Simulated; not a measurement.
Relaxation of C2H9NSi2 (drawn as CC[Si@H]1N[SiH2]1). Method: PBE0/def2-TZVP, restricted.

Input:
```yaml
crystal:
  periodic: [false, false, false]
  atoms:
    - { symbol: C, position_ang: [-2.0593, 0.3239, 0.0626] }
    - { symbol: N, position_ang: [1.4285, 1.1499, 0.0027] }
    - { symbol: Si, position_ang: [2.4817, -0.2922, 0.182] }
    - { symbol: Si, position_ang: [0.5427, -0.1406, -0.8769] }
    - { symbol: C, position_ang: [-0.9483, -0.7166, 0.1032] }
    - { symbol: H, position_ang: [-2.9312, -0.0429, 0.6439] }
    - { symbol: H, position_ang: [-2.3823, 0.504, -0.985] }
    - { symbol: H, position_ang: [-1.7118, 1.2792, 0.5109] }
    - { symbol: H, position_ang: [0.9473, 1.2835, 0.92] }
    - { symbol: H, position_ang: [2.4484, -0.7956, 1.5635] }
    - { symbol: H, position_ang: [3.6931, -0.1581, -0.6404] }
    - { symbol: H, position_ang: [0.4515, 0.1727, -2.3104] }
    - { symbol: H, position_ang: [-0.6448, -0.8977, 1.1559] }
    - { symbol: H, position_ang: [-1.3154, -1.6696, -0.3321] }
basis:
  gaussian: { orbitals: def2-TZVP }
hamiltonian:
  xc: pbe0
magnetization:
  spin_polarized: false
relax:
  f_tol: 0.004
  max_steps: 150
  escape_saddle: false
```

Output:

```
[...]
reference -19456.93714906 eV, -715.0292518422 hartree; 28, 28 occupied and 193, 193 virtual orbitals, 1447 factors
relax step   4: F+E_penalty+E_count = -19456.93711136 eV  Δ(F+E_penalty+E_count) = -9.058e-2 eV  max|allowed force component| = 7.243e-1 eV/Å  Δτ_max = 0.1934 Å  (30 SCF iters, accepted)
these checks for a lower state are left out or cut short: starts, cluster_reference, orbital_swaps, neighbouring_geometries, increment
integrals: 0.16 GiB planned
1447 factors; their error is unknown
mean field: 1.40 GiB planned
mean field -19457.03438148 eV, -715.0328250677 hartree, gradient 5.3e-6 eV, S^2 0.000000; 0 other end points of the search recorded, 0 dependent functions left out
the calculation of the forces begins
reference -19457.03441962 eV, -715.0328264696 hartree; 28, 28 occupied and 193, 193 virtual orbitals, 1447 factors
relax step   5: F+E_penalty+E_count = -19457.03438148 eV  Δ(F+E_penalty+E_count) = -9.727e-2 eV  max|allowed force component| = 3.850e-1 eV/Å  Δτ_max = 0.2000 Å  (30 SCF iters, accepted)
these checks for a lower state are left out or cut short: starts, cluster_reference, orbital_swaps, neighbouring_geometries, increment
integrals: 0.16 GiB planned
1447 factors; their error is unknown
mean field: 1.39 GiB planned
mean field -19457.08680968 eV, -715.0347517688 hartree, gradient 2.0e-5 eV, S^2 0.000000; 0 other end points of the search recorded, 0 dependent functions left out
the calculation of the forces begins
reference -19457.08684799 eV, -715.0347531763 hartree; 28, 28 occupied and 193, 193 virtual orbitals, 1447 factors
relax step   6: F+E_penalty+E_count = -19457.08680968 eV  Δ(F+E_penalty+E_count) = -5.243e-2 eV  max|allowed force component| = 1.279e-1 eV/Å  Δτ_max = 0.1992 Å  (30 SCF iters, accepted)
these checks for a lower state are left out or cut short: starts, cluster_reference, orbital_swaps, neighbouring_geometries, increment
integrals: 0.16 GiB planned
1447 factors; their error is unknown
mean field: 1.39 GiB planned
mean field -19457.09187500 eV, -715.0349379158 hartree, gradient 1.3e-5 eV, S^2 0.000000; 0 other end points of the search recorded, 0 dependent functions left out
the calculation of the forces begins
reference -19457.09191339 eV, -715.0349393265 hartree; 28, 28 occupied and 193, 193 virtual orbitals, 1447 factors
relax step   7: F+E_penalty+E_count = -19457.09187500 eV  Δ(F+E_penalty+E_count) = -5.065e-3 eV  max|allowed force component| = 2.709e-1 eV/Å  Δτ_max = 0.1006 Å  (30 SCF iters, accepted)
these checks for a lower state are left out or cut short: starts, cluster_reference, orbital_swaps, neighbouring_geometries, increment
integrals: 0.16 GiB planned
1447 factors; their error is unknown
mean field: 1.39 GiB planned
mean field evaluation 64: about -19457.0434 eV, gradient 1.5e-2 eV
mean field -19457.10036522 eV, -715.0352499256 hartree, gradient 2.1e-5 eV, S^2 0.000000; 0 other end points of the search recorded, 0 dependent functions left out
the calculation of the forces begins
reference -19457.10040349 eV, -715.0352513319 hartree; 28, 28 occupied and 193, 193 virtual orbitals, 1447 factors
relax step   8: F+E_penalty+E_count = -19457.10036522 eV  Δ(F+E_penalty+E_count) = -8.490e-3 eV  max|allowed force component| = 8.793e-2 eV/Å  Δτ_max = 0.0790 Å  (31 SCF iters, accepted)
these checks for a lower state are left out or cut short: starts, cluster_reference, orbital_swaps, neighbouring_geometries, increment
integrals: 0.16 GiB planned
1447 factors; their error is unknown
mean field: 1.39 GiB planned
mean field -19457.10088080 eV, -715.0352688726 hartree, gradient 2.1e-5 eV, S^2 0.000000; 0 other end points of the search recorded, 0 dependent functions left out
the calculation of the forces begins
reference -19457.10091912 eV, -715.0352702810 hartree; 28, 28 occupied and 193, 193 virtual orbitals, 1447 factors
relax step   9: F+E_penalty+E_count = -19457.10088080 eV  Δ(F+E_penalty+E_count) = -5.156e-4 eV  max|allowed force component| = 3.629e-2 eV/Å  Δτ_max = 0.0212 Å  (31 SCF iters, accepted)
these checks for a lower state are left out or cut short: starts, cluster_reference, orbital_swaps, neighbouring_geometries, increment
integrals: 0.16 GiB planned
1447 factors; their error is unknown
mean field: 1.39 GiB planned
mean field -19457.10100241 eV, -715.0352733417 hartree, gradient 2.1e-5 eV, S^2 0.000000; 0 other end points of the search recorded, 0 dependent functions left out
the calculation of the forces begins
reference -19457.10104072 eV, -715.0352747498 hartree; 28, 28 occupied and 193, 193 virtual orbitals, 1447 factors
relax step  10: F+E_penalty+E_count = -19457.10100241 eV  Δ(F+E_penalty+E_count) = -1.216e-4 eV  max|allowed force component| = 2.292e-2 eV/Å  Δτ_max = 0.0067 Å  (32 SCF iters, accepted)
these checks for a lower state are left out or cut short: starts, cluster_reference, orbital_swaps, neighbouring_geometries, increment
integrals: 0.16 GiB planned
1447 factors; their error is unknown
mean field: 1.39 GiB planned
mean field -19457.10100944 eV, -715.0352736001 hartree, gradient 2.1e-5 eV, S^2 0.000000; 0 other end points of the search recorded, 0 dependent functions left out
the calculation of the forces begins
reference -19457.10104776 eV, -715.0352750083 hartree; 28, 28 occupied and 193, 193 virtual orbitals, 1447 factors
relax step  11: F+E_penalty+E_count = -19457.10100944 eV  Δ(F+E_penalty+E_count) = -7.031e-6 eV  max|allowed force component| = 1.496e-2 eV/Å  Δτ_max = 0.0079 Å  (33 SCF iters, accepted)
these checks for a lower state are left out or cut short: starts, cluster_reference, orbital_swaps, neighbouring_geometries, increment
integrals: 0.16 GiB planned
1447 factors; their error is unknown
mean field: 1.39 GiB planned
mean field evaluation 96: about -19457.1010 eV, gradient 2.1e-5 eV
mean field -19457.10102755 eV, -715.0352742657 hartree, gradient 2.1e-5 eV, S^2 0.000000; 0 other end points of the search recorded, 0 dependent functions left out
the calculation of the forces begins
reference -19457.10106587 eV, -715.0352756739 hartree; 28, 28 occupied and 193, 193 virtual orbitals, 1447 factors
relax step  12: F+E_penalty+E_count = -19457.10102755 eV  Δ(F+E_penalty+E_count) = -1.811e-5 eV  max|allowed force component| = 2.317e-2 eV/Å  Δτ_max = 0.0030 Å  (33 SCF iters, accepted)
these checks for a lower state are left out or cut short: starts, cluster_reference, orbital_swaps, neighbouring_geometries, increment
integrals: 0.16 GiB planned
1447 factors; their error is unknown
mean field: 1.39 GiB planned
mean field -19457.10103437 eV, -715.0352745162 hartree, gradient 2.1e-5 eV, S^2 0.000000; 0 other end points of the search recorded, 0 dependent functions left out
the calculation of the forces begins
reference -19457.10107269 eV, -715.0352759244 hartree; 28, 28 occupied and 193, 193 virtual orbitals, 1447 factors
relax step  13: F+E_penalty+E_count = -19457.10103437 eV  Δ(F+E_penalty+E_count) = -6.818e-6 eV  max|allowed force component| = 1.263e-3 eV/Å  Δτ_max = 0.0007 Å  (33 SCF iters, accepted)
integrals: 0.16 GiB planned
1447 factors; their error is unknown
mean field: 1.39 GiB planned
mean field -19457.10103437 eV, -715.0352745162 hartree, gradient 2.1e-5 eV, S^2 0.000000; 1 other end points of the search recorded, 0 dependent functions left out
the calculation of the forces begins
reference -19457.10107269 eV, -715.0352759244 hartree; 28, 28 occupied and 193, 193 virtual orbitals, 1447 factors
Total energy: -19457.10107269 eV, -715.0352759244 hartree
Atom 0 at    -2.203466     0.279039     0.034319 Å, force    -0.000766     0.000677    -0.000084 eV/Å
Atom 1 at     1.465101     0.999476     0.230850 Å, force    -0.001084    -0.001236    -0.000974 eV/Å
Atom 2 at     2.575494    -0.331258     0.203215 Å, force     0.000254    -0.000281     0.000050 eV/Å
Atom 3 at     0.522093    -0.148687    -0.658611 Å, force     0.000561     0.000392     0.000806 eV/Å
Atom 4 at    -1.082557    -0.758011     0.090445 Å, force     0.000532    -0.000425    -0.000057 eV/Å
Atom 5 at    -3.134240    -0.114638     0.451355 Å, force     0.000013    -0.000174    -0.000008 eV/Å
Atom 6 at    -2.410754     0.589903    -0.993272 Å, force     0.000054    -0.000103     0.000030 eV/Å
Atom 7 at    -1.944881     1.176260     0.602694 Å, force     0.000028    -0.000067     0.000032 eV/Å
Atom 8 at     1.442091     1.963445     0.515658 Å, force     0.000415     0.001263     0.000385 eV/Å
Atom 9 at     2.904659    -0.956240     1.514175 Å, force    -0.000063    -0.000034    -0.000125 eV/Å
Atom 10 at     3.837725    -0.148012    -0.564882 Å, force    -0.000134    -0.000070    -0.000074 eV/Å
Atom 11 at     0.293497     0.176984    -2.097343 Å, force     0.000097    -0.000007     0.000090 eV/Å
Atom 12 at    -0.888333    -1.063770     1.122862 Å, force    -0.000013     0.000042     0.000121 eV/Å
Atom 13 at    -1.376330    -1.664592    -0.451565 Å, force     0.000106     0.000022    -0.000191 eV/Å
Dipole moment:    -0.208366     0.108396     0.095348 e Å
```

Vibrations at the relaxed geometry, end of the output:

```
Atom 6 at    -2.410754     0.589903    -0.993272 Å, force     0.000071    -0.000139     0.000037 eV/Å
Atom 7 at    -1.944881     1.176260     0.602694 Å, force     0.000187    -0.000139     0.000048 eV/Å
Atom 8 at     1.442091     1.963445     0.515658 Å, force     0.000424     0.001260     0.000374 eV/Å
Atom 9 at     2.904659    -0.956240     1.514175 Å, force    -0.000047    -0.000020    -0.000104 eV/Å
Atom 10 at     3.837725    -0.148012    -0.564882 Å, force    -0.000109    -0.000076    -0.000057 eV/Å
Atom 11 at     0.293497     0.176984    -2.097343 Å, force     0.000075    -0.000031     0.000101 eV/Å
Atom 12 at    -0.888333    -1.063770     1.122862 Å, force    -0.000044     0.000068     0.000100 eV/Å
Atom 13 at    -1.376330    -1.664592    -0.451565 Å, force     0.000083     0.000035    -0.000206 eV/Å
Dipole moment:    -0.208372     0.108402     0.095343 e Å
Vibrations: 54.66 111.25 168.36 236.64 291.78 336.11 479.46 516.03 567.70 643.10 650.03 692.51 733.70 768.28 821.60 919.25 959.74 978.96 994.28 1010.87 1038.19 1254.41 1259.00 1403.52 1438.52 1492.03 1498.17 2177.67 2198.25 2202.95 3040.71 3043.59 3090.76 3109.47 3117.69 3645.07 cm⁻¹, zero-point energy 2.910179 eV
```

Outcome: the intended bonds are there; minimum. Bonds are judged by distance (1.2 times the sum of covalent radii, 1.32 for bridging hydrogen, 1.5 where pieces are held stiffly; atoms across a flat four-ring of two O, N, S or halogen bridges, and doubly bridged s-block atoms, are not joined).
